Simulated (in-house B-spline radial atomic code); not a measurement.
Settings and results of a run for neutral polonium. Level of theory: scalar-relativistic (X2C) PBEsol, spin-polarised, spherical fractional occupations, Fermi nucleus of rms radius 5.5628 fm; calculated with an all-electron radial atomic-structure program (B-spline basis).

Command:
```bash
python run_scf.py task.json out
```
Settings (nuclear radius in fm, mass in u):
```
Z                84
configuration    [Xe] 4f14 5d10 6s2 6p4
hamiltonian      x2c
method           pbesol
spin_polarised   True
nucleus          fermi
rms_radius       5.5628
atomic_mass      208.98243
speed_of_light   137.035999084
```

Output (hartree, bohr):
```
 radial grid: 76 intervals, B-splines of order 8, outer radius 50 bohr

 iter        energy (Eh)    residual
    1      -22190.525673    9.44e-01
    2      -22190.717762    1.99e-01
    3      -22191.689838    3.07e-02
    4      -22191.713580    1.27e-02
    5      -22191.713713    4.42e-03
    6      -22191.714071    3.02e-03
    7      -22191.714279    1.31e-04
    8      -22191.714280    4.47e-05
    9      -22191.714280    2.99e-06
   10      -22191.714280    1.21e-07

 total energy                    -22191.71428
 kinetic                           26070.4835
 electron-nucleus                 -56389.0064
 Hartree                            8532.8305
 exchange-correlation               -406.0219

 orbital      occ     eigenvalue          <r>       <r^2>       <1/r>       r_max
 1s up      1.000     -3411.3019    0.0146604 0.000305983     118.523    0.008456
 1s down    1.000     -3411.3007    0.0146604 0.000305982     118.523    0.008456
 2s up      1.000      -615.5649    0.0644841  0.00499304     28.0237     0.05508
 2s down    1.000      -615.5644    0.0644841  0.00499304     28.0237     0.05508
 2p up      3.000      -528.2822    0.0589699  0.00427262     21.9608     0.04548
 2p down    3.000      -528.2814      0.05897  0.00427263     21.9608     0.04548
 3s up      1.000      -149.4219     0.168194   0.0325133     10.0034      0.1561
 3s down    1.000      -149.4212     0.168194   0.0325133     10.0034      0.1561
 3p up      3.000      -124.4236     0.170117    0.033681     8.41504      0.1561
 3p down    3.000      -124.4229     0.170117    0.033681     8.41504      0.1561
 3d up      5.000       -98.3066     0.155079   0.0281467     7.72868      0.1274
 3d down    5.000       -98.3060     0.155079   0.0281466     7.72868      0.1274
 4s up      1.000       -34.7321     0.370231    0.154885     4.18713      0.3503
 4s down    1.000       -34.7311     0.370228    0.154882     4.18713      0.3503
 4p up      3.000       -26.4852     0.394361    0.176871      3.6009      0.3692
 4p down    3.000       -26.4841     0.394354    0.176864     3.60094      0.3692
 4d up      5.000       -16.8021     0.414602    0.198352      3.2002      0.3754
 4d down    5.000       -16.8008     0.414588    0.198337     3.20029      0.3754
 5s up      1.000        -6.2827     0.810357    0.735504     1.74521      0.7543
 5s down    1.000        -6.2797     0.810359    0.735452     1.74508      0.7543
 5p up      3.000        -3.9159     0.919016    0.951513      1.4684       0.838
 5p down    3.000        -3.9130     0.918618    0.950413     1.46872      0.8381
 4f up      7.000        -6.3470     0.429367    0.219437     2.81256      0.3347
 4f down    7.000        -6.3456     0.429337    0.219404     2.81271      0.3346
 5d up      5.000        -1.2152      1.17982     1.60677     1.11594      0.9995
 5d down    5.000        -1.2074       1.1738     1.58773     1.12048      0.9989
 6s up      1.000        -0.6336      2.06605     4.81966    0.629765       1.797
 6s down    1.000        -0.5959      2.05047     4.75483     0.63687       1.782
 6p up      3.000        -0.2259      2.78576     8.91841    0.456124         2.3
 6p down    1.000        -0.1825      2.83321     9.31562    0.452287       2.286
```


One-electron X2C: radii and densities carry no picture-change correction, so inner-shell <1/r> comes out high (for 1s by about 2 % at Z = 33, 5 % at 54, 10 % at 75, 30 % at 118) and <r> low.

The run behind this took 0.31 s of wall time on one thread (processor not recorded).
